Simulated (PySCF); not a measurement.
**Core levels of `InChI=1S/C2HF2IO/c3-1(4)2(5)6/h1H`**

Mapped SMILES: `[O:1]=[C:2]([I:3])[CH:4]([F:5])[F:6]`. Hydrogens are named by the atom that carries them.

Method: core levels at PBE0/pcJ-1 (dyall-v2z on I), isolated molecule, Gaussian nuclear model, structure from PBE0-D3(BJ)/def2-SVP; PySCF 2.14.0.

Spinor energies are not binding energies: they lack relaxation and carry the functional's self-interaction error, while the splittings of deep shells compare well with spectra.

**Question.** List the spinor energies −ε of I3 between 25 eV and 9 keV with their spin–orbit splittings (two-component X2C with spin–orbit coupling (screened-nuclear two-electron part)).

**Answer.** 
| shell | −ε (eV) | splitting (eV) |
| --- | --- | --- |
| 2s | 5126.7 |  |
| 2p1/2 | 4806.5 | 298.19 |
| 2p3/2 | 4508.3 |  |
| 3s | 1045.7 |  |
| 3p1/2 | 913.1 | 56.70 |
| 3p3/2 | 856.4 |  |
| 3d3/2 | 623.7 | 11.76 |
| 3d5/2 | 612.0 |  |
| 4s | 188.10 |  |
| 4p1/2 | 141.29 | 11.09 |
| 4p3/2 | 130.20 |  |
| 4d3/2 | 54.51 | 1.76 |
| 4d5/2 | 52.74 |  |

**Question.** What binding energies does ΔSCF with one localised hole give?

**Answer.** 
```tsv
atom	line	binding energy (eV)	−ε less binding energy (eV)	partner line (eV)
I3	3d5/2	624.30	-12.35	3d3/2 636.06
```

−ε falls short of the binding energy where the functional's self-interaction lifts the orbital by more than relaxation lowers the ion. The partner line adds the orbital splitting. Absolute values are off by a few eV, shifts between compounds are better.

Run time: the PySCF run behind this (7 atoms in its input) took 1.9 min on one thread of Arm Neoverse V1, with a peak memory of 1.2 GiB. The host was shared with other jobs.
